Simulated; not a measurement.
TiMe3 (C₃H₉Ti). Total charge 0; doublet. Geometry PBE-D4/def2-SVP.

```xyz
13

Ti    0.282    0.304   -0.163
C    -1.462    1.398    0.089
H    -1.769    1.464    1.155
H    -2.305    0.998   -0.513
H    -1.230    2.430   -0.274
C     0.232   -1.117   -1.673
H     0.592   -2.111   -1.333
H     0.927   -0.744   -2.466
H    -0.781   -1.223   -2.118
C     1.227   -0.286    1.586
H     1.515   -1.359    1.569
H     0.612   -0.084    2.490
H     2.159    0.328    1.652
```

B3LYP takes the VWN-RPA correlation. No other spin state of charge 0 was run.

(1) Estimate the α-spin orbital energies around the gap (eV) with HF/STO-3G, PBE-D4/def2-TZVPD, B3LYP-D4/def2-TZVP, PBE0-D4/def2-TZVP, BHLYP-D4/def2-TZVP.

Results:

(1) 
```json
{"orbital": "HOMO−5", "HF/STO-3G": "-13.07", "PBE-D4/def2-TZVPD": "-9.31", "B3LYP-D4/def2-TZVP": "-10.46", "PBE0-D4/def2-TZVP": "-10.69", "BHLYP-D4/def2-TZVP": "-12.03"}
{"orbital": "HOMO−4", "HF/STO-3G": "-12.90", "PBE-D4/def2-TZVPD": "-9.11", "B3LYP-D4/def2-TZVP": "-10.25", "PBE0-D4/def2-TZVP": "-10.47", "BHLYP-D4/def2-TZVP": "-11.80"}
{"orbital": "HOMO−3", "HF/STO-3G": "-10.45", "PBE-D4/def2-TZVPD": "-6.64", "B3LYP-D4/def2-TZVP": "-7.63", "PBE0-D4/def2-TZVP": "-7.89", "BHLYP-D4/def2-TZVP": "-9.26"}
{"orbital": "HOMO−2", "HF/STO-3G": "-9.06", "PBE-D4/def2-TZVPD": "-6.05", "B3LYP-D4/def2-TZVP": "-7.02", "PBE0-D4/def2-TZVP": "-7.23", "BHLYP-D4/def2-TZVP": "-8.36"}
{"orbital": "HOMO−1", "HF/STO-3G": "-9.06", "PBE-D4/def2-TZVPD": "-6.05", "B3LYP-D4/def2-TZVP": "-7.02", "PBE0-D4/def2-TZVP": "-7.23", "BHLYP-D4/def2-TZVP": "-8.36"}
{"orbital": "HOMO", "HF/STO-3G": "-5.81", "PBE-D4/def2-TZVPD": "-3.95", "B3LYP-D4/def2-TZVP": "-5.28", "PBE0-D4/def2-TZVP": "-5.56", "BHLYP-D4/def2-TZVP": "-7.29"}
{"orbital": "LUMO", "HF/STO-3G": "7.07", "PBE-D4/def2-TZVPD": "-2.73", "B3LYP-D4/def2-TZVP": "-1.50", "PBE0-D4/def2-TZVP": "-1.18", "BHLYP-D4/def2-TZVP": "0.25"}
{"orbital": "LUMO+1", "HF/STO-3G": "7.39", "PBE-D4/def2-TZVPD": "-2.73", "B3LYP-D4/def2-TZVP": "-1.50", "PBE0-D4/def2-TZVP": "-1.17", "BHLYP-D4/def2-TZVP": "0.25"}
{"orbital": "LUMO+2", "HF/STO-3G": "7.39", "PBE-D4/def2-TZVPD": "-1.64", "B3LYP-D4/def2-TZVP": "-0.89", "PBE0-D4/def2-TZVP": "-0.61", "BHLYP-D4/def2-TZVP": "0.29"}
{"orbital": "LUMO+3", "HF/STO-3G": "7.85", "PBE-D4/def2-TZVPD": "-1.64", "B3LYP-D4/def2-TZVP": "-0.89", "PBE0-D4/def2-TZVP": "-0.61", "BHLYP-D4/def2-TZVP": "0.61"}
{"orbital": "LUMO+4", "HF/STO-3G": "7.85", "PBE-D4/def2-TZVPD": "-1.01", "B3LYP-D4/def2-TZVP": "-0.38", "PBE0-D4/def2-TZVP": "-0.20", "BHLYP-D4/def2-TZVP": "0.62"}
{"orbital": "LUMO+5", "HF/STO-3G": "15.30", "PBE-D4/def2-TZVPD": "-0.20", "B3LYP-D4/def2-TZVP": "1.26", "PBE0-D4/def2-TZVP": "1.47", "BHLYP-D4/def2-TZVP": "2.24"}
{"orbital": "β HOMO", "HF/STO-3G": "-8.97", "PBE-D4/def2-TZVPD": "-5.96", "B3LYP-D4/def2-TZVP": "-6.95", "PBE0-D4/def2-TZVP": "-7.17", "BHLYP-D4/def2-TZVP": "-8.33"}
{"orbital": "β LUMO", "HF/STO-3G": "7.42", "PBE-D4/def2-TZVPD": "-2.36", "B3LYP-D4/def2-TZVP": "-1.60", "PBE0-D4/def2-TZVP": "-1.15", "BHLYP-D4/def2-TZVP": "-0.53"}
```

Run times: 5 timed runs behind this (inputs of 13 atoms) needed 0.25 to 14 s of wall time each (median 7.5 s), on 4 threads of Arm Neoverse V1. For example: PBE-D4/def2-TZVPD single point, 5.5 s; B3LYP-D4/def2-TZVP single point, 7.5 s; PBE0-D4/def2-TZVP single point, 8 s; BHLYP-D4/def2-TZVP single point, 14 s. Launch command: `dft run in.yaml --threads 4 --pin off --events-out ev --progress --plain --max-ram 4787MiB`. This isn't a like-for-like benchmark. The hosts were shared, so the times are rough. The program was a development build.
